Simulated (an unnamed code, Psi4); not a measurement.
The unnamed-code input:
Unnamed-code input:
```yaml
crystal:
  periodic: [false, false, false]
  atoms:
    - {symbol: C, position_ang: [-1.23253040, -1.43281137, 0.24172316]}
    - {symbol: Si, position_ang: [-2.27798321, -0.07651055, -0.50124435]}
    - {symbol: C, position_ang: [-3.71451131, 0.59274112, 0.52516483]}
    - {symbol: C, position_ang: [-2.14443084, 0.34404607, -2.33953846]}
    - {symbol: Te, position_ang: [-0.05801472, 0.30814672, 0.93983490]}
    - {symbol: Si, position_ang: [2.10207487, -0.21211572, -0.48647625]}
    - {symbol: C, position_ang: [3.21014129, 1.28286990, -0.10701532]}
    - {symbol: C, position_ang: [2.72570880, -1.86185139, 0.23039249]}
    - {symbol: C, position_ang: [1.61029690, -0.33652958, -2.32602879]}
    - {symbol: H, position_ang: [-1.63364569, -1.99652459, 1.07085050]}
    - {symbol: H, position_ang: [-0.66858775, -2.07000288, -0.42224618]}
    - {symbol: H, position_ang: [-4.63997485, 0.08408347, 0.26788127]}
    - {symbol: H, position_ang: [-3.86642618, 1.65512570, 0.34811625]}
    - {symbol: H, position_ang: [-3.54192640, 0.45088036, 1.58969061]}
    - {symbol: H, position_ang: [-3.05435072, 0.04554822, -2.85252663]}
    - {symbol: H, position_ang: [-1.31360105, -0.16577687, -2.81797022]}
    - {symbol: H, position_ang: [-2.02126242, 1.41329310, -2.49285104]}
    - {symbol: H, position_ang: [3.36988720, 1.39775160, 0.96170581]}
    - {symbol: H, position_ang: [4.18407789, 1.16570086, -0.57194258]}
    - {symbol: H, position_ang: [2.78027050, 2.20906536, -0.47890609]}
    - {symbol: H, position_ang: [2.92868260, -1.77531802, 1.29500707]}
    - {symbol: H, position_ang: [3.64698099, -2.17065824, -0.25479088]}
    - {symbol: H, position_ang: [2.00408390, -2.66392371, 0.09721764]}
    - {symbol: H, position_ang: [0.93863989, -1.16892432, -2.51696057]}
    - {symbol: H, position_ang: [1.14113824, 0.57578754, -2.68377422]}
    - {symbol: H, position_ang: [2.49744949, -0.49975736, -2.93001411]}
basis:
  gaussian:
    orbitals: STO-3G
hamiltonian:
  xc: cam_b3lyp
total_charge: 1
accuracy: high
```

**Question.** Write the same job for Psi4.

**Answer.** One answer among several that fit: 
```
memory 2 GB

molecule mol {
1 1
C    -1.232530   -1.432811    0.241723
Si   -2.277983   -0.076511   -0.501244
C    -3.714511    0.592741    0.525165
C    -2.144431    0.344046   -2.339538
Te   -0.058015    0.308147    0.939835
Si    2.102075   -0.212116   -0.486476
C     3.210141    1.282870   -0.107015
C     2.725709   -1.861851    0.230392
C     1.610297   -0.336530   -2.326029
H    -1.633646   -1.996525    1.070850
H    -0.668588   -2.070003   -0.422246
H    -4.639975    0.084083    0.267881
H    -3.866426    1.655126    0.348116
H    -3.541926    0.450880    1.589691
H    -3.054351    0.045548   -2.852527
H    -1.313601   -0.165777   -2.817970
H    -2.021262    1.413293   -2.492851
H     3.369887    1.397752    0.961706
H     4.184078    1.165701   -0.571943
H     2.780270    2.209065   -0.478906
H     2.928683   -1.775318    1.295007
H     3.646981   -2.170658   -0.254791
H     2.004084   -2.663924    0.097218
H     0.938640   -1.168924   -2.516961
H     1.141138    0.575788   -2.683774
H     2.497449   -0.499757   -2.930014
}

set {
  basis sto-3g
  reference rks
  scf_type pk
  puream true
  d_convergence 1e-8
  dft_radial_points 99
  dft_spherical_points 590
}

energy('cam-b3lyp')
print_variables()
```

Both were run: the unnamed code gave -7357.534411 Eh and Psi4 -7357.534386 Eh, 0.025 mEh apart.
